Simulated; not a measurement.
Nudged elastic band run: Zr4S9

Input file:

```yaml
crystal:
  lattice:
    - [7.36, 0.0, 0.0]
    - [-3.68, 6.373947, 0.0]
    - [0.0, 0.0, 15.9]
  atoms:
    - { symbol: Zr, position: [-0.00093695, -0.00367666, 0.13984017] }
    - { symbol: S, position: [0.30457997, 0.17912451, 0.24327881] }
    - { symbol: S, position: [0.15323048, 0.33659377, 0.05778459] }
    - { symbol: Zr, position: [-0.00082943, 0.52337325, 0.14014892] }
    - { symbol: S, position: [0.3059389, 0.64675291, 0.24345442] }
    - { symbol: S, position: [0.18847097, 0.85420119, 0.06104336] }
    - { symbol: Zr, position: [0.50274376, 0.01197753, 0.18119052] }
    - { symbol: S, position: [0.87947801, 0.20008534, 0.24438093] }
    - { symbol: S, position: [0.64740808, 0.31962328, 0.06838] }
    - { symbol: Zr, position: [0.49527652, 0.50806076, 0.15084233] }
    - { symbol: S, position: [0.83134342, 0.67577371, 0.23875554] }
    - { symbol: S, position: [0.64720464, 0.84778643, 0.06815439] }
    - { symbol: S, position: [0.64167695, 0.08297879, 0.3300418] }
magnetization:
  spin_polarized: true
basis:
  ecutwfc: 420.0
kpoints:
  mp_grid: { grid: [2, 2, 1] }
hamiltonian:
  xc: pbe
  dispersion: d3bj
scf:
  occupations: { method: fermi_dirac, width: 0.05 }
  lower_state_search: "off"
neb:
  images: 5
  f_tol: 0.05
  initial_path: idpp
  max_iterations: 7
  final_atoms:
    - { symbol: Zr, position: [-0.00082943, 0.02337325, 0.14014892] }
    - { symbol: S, position: [0.3059389, 0.14675291, 0.24345442] }
    - { symbol: S, position: [0.18847097, 0.35420119, 0.06104336] }
    - { symbol: Zr, position: [-0.00093695, 0.49632334, 0.13984017] }
    - { symbol: S, position: [0.30457997, 0.67912451, 0.24327881] }
    - { symbol: S, position: [0.15323048, 0.83659377, 0.05778459] }
    - { symbol: Zr, position: [0.49527652, 0.00806076, 0.15084233] }
    - { symbol: S, position: [0.83134342, 0.17577371, 0.23875554] }
    - { symbol: S, position: [0.64720464, 0.34778643, 0.06815439] }
    - { symbol: Zr, position: [0.50274376, 0.51197753, 0.18119052] }
    - { symbol: S, position: [0.87947801, 0.70008534, 0.24438093] }
    - { symbol: S, position: [0.64740808, 0.81962328, 0.06838] }
    - { symbol: S, position: [0.64167695, 0.58297879, 0.3300418] }
  order_check: false
```

Run as:

```bash
$ dft run input.yaml --threads 2 --pin off --max-ram 5120MiB --backend cpu --events-out ev --progress --plain --runs-dir out
```

Output, in part (warnings, iteration lines):

```
NEB end point (image 0): max|allowed force component| = 2.699e-2 eV/Å (the criterion of neb.relax_end_points is 1.000e-2)
NEB iter   1: max|band force component| = 2.332e0 eV/Å  barrier→ = 3.0760 eV  barrier← = 3.0760 eV  Δτ_max = 0.2000 Å  (93 SCF iters)
NEB iter   2: max|band force component| = 1.423e0 eV/Å  barrier→ = 2.9550 eV  barrier← = 2.9550 eV  Δτ_max = 0.2000 Å  (55 SCF iters)
NEB iter   3: max|band force component| = 2.006e0 eV/Å  barrier→ = 2.8029 eV  barrier← = 2.8029 eV  Δτ_max = 0.1020 Å  (48 SCF iters)
NEB iter   4: max|band force component| = 6.054e-1 eV/Å  barrier→ = 2.6376 eV  barrier← = 2.6376 eV  Δτ_max = 0.2000 Å  (44 SCF iters)
NEB iter   5: max|band force component| = 7.454e-1 eV/Å  barrier→ = 2.2518 eV  barrier← = 2.2518 eV  Δτ_max = 0.2000 Å  (46 SCF iters)
NEB iter   6: max|band force component| = 8.770e-1 eV/Å  barrier→ = 1.9413 eV  barrier← = 1.9413 eV  Δτ_max = 0.1007 Å  (46 SCF iters)
NEB iter   7: max|band force component| = 6.595e-1 eV/Å  barrier→ = 1.7908 eV  barrier← = 1.7908 eV  Δτ_max = 0.1028 Å  (43 SCF iters)
Error: NEB band did not converge after 7 iterations: max|band force component| = 6.59e-1 eV/Å (threshold 5.0e-2); raise `neb.max_iterations` in a new run, which can start from the last band evaluated (`neb.initial_path`, with `crystal.atoms` and `neb.final_atoms` set to its first and last images), …
```

The run ended unconverged. The band didn't meet its force threshold, so its energies are provisional: the largest band force was still 0.66 eV/Å, and over the last iterations the top moved between 1.79 and 2.25 eV. Limits of this set-up: coarse k mesh, slab without dipole correction.

Final band (atoms are numbered from 1 in the order of the input):

| image | path coordinate (Å) | energy (eV) | Zr7–S13 (Å) | S8–S13 (Å) | Zr10–S13 (Å) |
| --- | --- | --- | --- | --- | --- |
| 0 | 0.00 | 0.00 | 2.53 | 2.04 | 4.74 |
| 1 | 0.85 | 0.57 | 3.03 | 1.99 | 4.54 |
| 2 | 1.70 | 1.02 | 3.90 | 1.99 | 4.61 |
| 3 | 2.55 | 1.79 | 4.09 | 2.17 | 4.05 |
| 4 | 3.40 | 1.02 | 4.61 | 3.12 | 3.87 |
| 5 | 4.25 | 0.55 | 4.53 | 3.43 | 3.00 |
| 6 | 5.10 | 0.00 | 4.74 | 4.12 | 2.53 |

Time of the run: 5.2 min on 2 threads of Arm Neoverse V1 (shared host), peak memory 2.2 GiB.
